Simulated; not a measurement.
`CB(O)[SiH3]`, relaxed with RKS PBE0-D4/def2-TZVP in the Gaussian-basis code of the program from a PBE-D4/def2-SVP geometry. The force threshold is 0.005 eV/Å; the program also tests the step.

The species carries charge 0 and has multiplicity 1.

Start:

```xyz
11

C    -1.656    0.167   -0.002
B    -0.233   -0.485    0.159
O    -0.173   -1.789    0.569
Si    1.485    0.571   -0.232
H    -1.772    0.994    0.733
H    -1.770    0.645   -0.998
H    -2.482   -0.556    0.152
H     0.741   -2.117    0.659
H     2.725   -0.206    0.157
H     1.528    1.887    0.504
H     1.608    0.889   -1.703
```

```tsv
step	energy (eV)	largest force (eV/Å)	largest move (Å)
1	-11747.2182	0.576	0.000
2	-11747.2474	0.179	0.021
3	-11747.2498	0.059	0.010
4	-11747.2499	0.036	0.008
5	-11747.2503	0.014	0.021
6	-11747.2504	0.016	0.017
7	-11747.2505	0.025	0.023
8	-11747.2507	0.028	0.027
9	-11747.2507	0.020	0.023
10	-11747.2508	0.022	0.018
11	-11747.2508	0.018	0.003
12	-11747.2509	0.003	0.006
13	-11747.2509	0.004	0.010
14	-11747.2509	0.005	0.017
15	-11747.2509	0.003	0.008
```

End:

```xyz
11

C    -1.647    0.160   -0.024
B    -0.230   -0.472    0.166
O    -0.164   -1.757    0.604
Si    1.483    0.574   -0.225
H    -1.752    1.059    0.593
H    -1.783    0.498   -1.057
H    -2.455   -0.532    0.227
H     0.731   -2.091    0.702
H     2.699   -0.256    0.029
H     1.584    1.791    0.630
H     1.535    1.025   -1.645
```

It took 63 s on 2 threads of an Intel Xeon Platinum 8259CL on a shared host, with 0.4 GiB of host memory at the peak.
